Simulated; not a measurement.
Results of a calculation; reference values are marked as such.
All-electron atom: Pa III in [Rn] 5f2 6d1.

Code: a radial shooting solver on a logarithmic mesh with Libxc functionals. Model: scalar-relativistic Kohn-Sham, LDA (Slater exchange, Perdew-Wang correlation), spin-polarised, spherical densities, point nucleus; open shells are filled with parallel spins first (spin-orbit coupling, left out, can overturn this in heavy ions); hard spherical wall at 15 bohr.

Energy parts (eV):
part                       energy
total                  -739921.01
kinetic                 867128.93
electron-nucleus      -1869754.19
Hartree                 274918.01
exchange-correlation    -12213.76

Orbitals (lengths in bohr, moments of r in powers of bohr; <r^-3> diverges for s and p1/2):
orbital  occ.  eigenvalue (eV)  <r^-3>   <1/r>      <r>
1s up       1        -112983.4       -   120.6  0.01387
1s down     1        -112983.4       -   120.6  0.01387
2s up       1        -21048.12       -   28.39  0.05825
2s down     1        -21048.10       -   28.39  0.05825
2p up       3        -17549.56   45350   23.81  0.05414
2p down     3        -17549.55   45350   23.81  0.05414
3s up       1        -5302.890       -   10.47   0.1503
3s down     1        -5302.734       -   10.47   0.1503
3p up       3        -4329.590   10950   9.177   0.1543
3p down     3        -4329.429   10950   9.178   0.1543
3d up       5        -3472.364    1229   8.529   0.1403
3d down     5        -3472.231    1229   8.529   0.1403
4s up       1        -1349.789       -   4.564   0.3260
4s down     1        -1349.662       -   4.564   0.3260
4p up       3        -1031.820    2863   4.021   0.3509
4p down     3        -1031.702    2863   4.021   0.3509
4d up       5        -707.6978   291.9   3.632   0.3645
4d down     5        -707.5691   291.9   3.632   0.3644
4f up       7        -362.1258   64.75   3.287   0.3623
4f down     7        -361.9489   64.76   3.287   0.3623
5s up       1        -307.8843       -   2.049   0.6817
5s down     1        -307.3017       -   2.051   0.6811
5p up       3        -210.1018   668.7   1.767   0.7683
5p down     3        -209.3517   670.8   1.769   0.7675
5d up       5        -106.4659   54.79   1.457   0.9077
5d down     5        -105.5179   55.06   1.459   0.9062
5f up       2         -15.8126   4.807  0.8718    1.536
5f down     0         -14.6372   4.822  0.8715    1.542
6s up       1         -59.3817       -  0.8742    1.505
6s down     1         -58.1504       -  0.8740    1.506
6p up       3         -35.9019   108.8  0.6983    1.847
6p down     3         -34.7087   108.3  0.6972    1.850
6d up       1         -14.6285   4.888  0.4547    2.773
6d down     0         -13.6219   4.706  0.4479    2.820
6f up       0          -4.3687  0.2515  0.1974    6.364
6f down     0          -4.1424  0.2080  0.1849    6.693
7s up       0         -15.1946       -  0.3590    3.517
7s down     0         -14.3782       -  0.3519    3.582
7p up       0         -10.2408   18.33  0.2848    4.430
7p down     0          -9.6890   16.67  0.2750    4.565

The highest occupied level is 6d up at -14.628 eV. The configuration is held as typed, so some empty levels lie below it. The density falls to 0.001 e/bohr^3 at r = 4.09 bohr.

The calculation behind this needed 0.3 s of wall time on one thread (processor not recorded).
